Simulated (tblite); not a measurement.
Run record: tight-binding relaxation, `C/C=C/[CH2][AlH2-][N+](C)(C)C`.

Computed with GFN2-xTB geometry optimisation, gas phase (tblite 0.8.0). Start geometry: from a force field or distance geometry. The command runs a driver script over a list of jobs; the input below is this job's line of settings and its coordinates in Å.

Command:
```bash
OMP_NUM_THREADS=1 python probes_run.py task.json out
```

Input:
```
{"job": {"kind": "relax", "xc": "GFN2-xTB", "basis": "xTB"}, "charge": 0, "multiplicity": 1}
C      3.426200    -1.490400    -0.001300
C      2.677200    -0.213800     0.287600
C      1.917500     0.359800    -0.626300
C      1.161600     1.641700    -0.355800
Al    -0.358900     1.341900     0.937700
N     -1.637600     0.031500     0.244800
C     -1.841400     0.239600    -1.203900
C     -2.911400     0.205200     0.960400
C     -1.113700    -1.335300     0.486100
H      2.692000    -2.289900    -0.262600
H      4.119400    -1.330100    -0.845300
H      3.989200    -1.808800     0.895700
H      2.772100     0.226500     1.294900
H      1.833300    -0.077100    -1.623100
H      0.733000     2.037700    -1.291000
H      1.851000     2.398600     0.080500
H      0.225800     0.840400     2.331100
H     -1.106600     2.729800     1.160500
H     -2.205800     1.270900    -1.403100
H     -2.590800    -0.477200    -1.592800
H     -0.901800     0.086800    -1.763600
H     -2.793000     0.056100     2.053900
H     -3.664700    -0.529600     0.611800
H     -3.342100     1.211800     0.789000
H     -0.944700    -1.506600     1.573300
H     -0.166800    -1.498800    -0.042600
H     -1.838800    -2.094600     0.124200
```

Output:
```
step      E/eV     max force
  0    -765.35517    2.357
  1    -765.52505    1.665
  2    -765.67362    0.798
  3    -765.72191    0.460
  4    -765.75436    0.396
  5    -765.77240    0.301
  6    -765.78656    0.281
  7    -765.79787    0.266
  8    -765.80613    0.195
  9    -765.81145    0.222
... (242 lines left out)
252    -765.99063    0.020
253    -765.99071    0.021
254    -765.99075    0.013
255    -765.99079    0.011
256    -765.99082    0.011
257    -765.99085    0.012
258    -765.99088    0.015
259    -765.99091    0.014
260    -765.99094    0.013
261    -765.99097    0.009
```

«max force» is the largest atomic force in eV/Å.

From which step on does the largest force stay under 0.1 eV/Å, and how much energy is left to gain from there?

From step 104 (0.093 eV/Å), 56.1 meV above the end.

In short: energy lowered by 14.7 kcal/mol over 261 steps; largest atomic force 0.009 eV/Å at the end.

How long does this job take on one thread of an Arm Neoverse V2, no GPU (shared host)?

About 2.6 s.
Labels such as C1 count atoms from 1, the log's own numbers from 0.
